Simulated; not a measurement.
Reactions of C2H4F2OSi, SMILES `OC(=CF)[SiH2]F`.

Calculated with an electronic-structure code (gas phase, PBE0-D4/def2-TZVP geometries, no zero-point term in ΔE). CBS: MP2 limit from def2 TZ/QZ plus the TZ coupled-cluster correction, frozen cores. This one scheme is used for every species. Double bonds are as drawn, so ΔE can hold a change between cis and trans. Functionals use def2-TZVPP. B3LYP here is the variant with VWN-RPA as its local correlation; programs differ in this. For Ge outer-core shells are correlated without core-valence functions, which leaves a few kJ/mol of doubt a bond. Scalar relativity is left out up to krypton. One conformer a species, not always the lowest.

| reaction | CCSD(T)/CBS(def2) (kcal/mol) |
| --- | --- |
| `O/C(=C\F)[SiH2]F` + `[BH2][GeH2][OH]` → `[BH2][GeH2][O][SiH2]F` + `O/C=C\F` | ? |
| `O/C(=C\F)[SiH2]F` + `C[SiH2]N` → `C[SiH2]N[SiH2]F` + `O/C=C\F` | -19.5 |
| `O/C(=C\F)[SiH2]F` + NH₃ → `N/C(O)=C\F` + `F[SiH3]` | 12.6 |
| `O/C(=C\F)[SiH2]F` + `CO[SiH2]S` → `CO[SiH2]S[SiH2]F` + `O/C=C\F` | ? |
| `O/C(=C\F)[SiH2]F` + `NCN[SiH3]` → `F[SiH2]N[SiH3]` + `NC/C(O)=C\F` | -27.9 |
| `O/C(=C\F)[SiH2]F` + `N[SiH2]F` → `N[SiH](F)[SiH2]F` + `O/C=C\F` | 5.9 |
| `O/C(=C\F)[SiH2]F` + `NC(N)(O)O` → `NC(O)(O)[SiH2]F` + `N/C(O)=C\F` | 11.9 |
| `O/C(=C\F)[SiH2]F` + H–F → `F[SiH2]F` + `O/C=C\F` | ? |
| `O/C(=C\F)[SiH2]F` + `NCOC=O` → `O=CO[SiH2]F` + `NC/C(O)=C\F` | -28.8 |

(1) Fill in the missing values. (Estimate.)

Largest T1 diagnostic: 0.015, for `O=CO[SiH2]F`.

## Answers

(1) The program gave: `O/C(=C\F)[SiH2]F` + `[BH2][GeH2][OH]` → `[BH2][GeH2][O][SiH2]F` + `O/C=C\F`: -29.9 kcal/mol; `O/C(=C\F)[SiH2]F` + `CO[SiH2]S` → `CO[SiH2]S[SiH2]F` + `O/C=C\F`: -16.6 kcal/mol; `O/C(=C\F)[SiH2]F` + H–F → `F[SiH2]F` + `O/C=C\F`: -34.9 kcal/mol.

Wall times of runs on species here (2 to 13 atoms): PBE0-D4/def2-TZVPP single point (22 runs), 0.15 to 8.5 s each on 2 to 4 threads, plus one NVIDIA H100 GPU for one of the runs; CCSD(T)/def2-TZVPP single point (22 runs), 0.25 s to 7.5 min each on 2 to 4 threads, plus one NVIDIA H100 GPU for 3 of the runs. They ran on various AMD EPYC, Arm Neoverse and Intel Xeon processors (where recorded). Some hosts and some GPUs were shared, and the program was a development build.
